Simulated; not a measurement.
The numbers below are computed, except where a source is named.
Kinetic energies: the exact non-interacting value of the Kohn-Sham orbitals and orbital-free approximations, in hartree. Species: C3+ [He] 2s1; Au [Xe] 4f14 5d10 6s1; Mn [Ar] 3d5 4s2. Level of theory: non-relativistic Kohn-Sham, exchange-only LDA, spin-polarised, spherical densities, point nucleus (a radial shooting solver on a logarithmic mesh with Libxc functionals). Every spin shell is full or empty, so the densities are truly spherical. Functionals are evaluated on that one density, not self-consistently.

| functional | C3+ | Au | Mn |
|---|---|---|---|
| exact | 34.2011 | 17852.6 | 1146.58 |
| Thomas-Fermi | 30.795 | 17023 | 1070.5 |
| von Weizsacker | 32.314 | 6343.8 | 603.67 |
| TF + vW | 63.109 | 23367 | 1674.1 |
| TF + vW/5 | 37.257 | 18292 | 1191.2 |
| LC94 | 34.319 | 17853 | 1146.2 |
| APBEK | 34.304 | 17858 | 1147.4 |
| revAPBEK | 34.587 | 17883 | 1150.5 |
| Perdew 92 | 34.392 | 17729 | 1137.7 |
| Thakkar | 34.392 | 17711 | 1141.9 |
| LKT | 53.294 | 20702 | 1437.4 |
| PG1 | 50.788 | 20073 | 1378.3 |
| Ernzerhof | 35.340 | 17765 | 1142.6 |

Run times: 3 timed runs behind this took 0.1 to 0.43 s of wall time each, on one thread (processor not recorded).
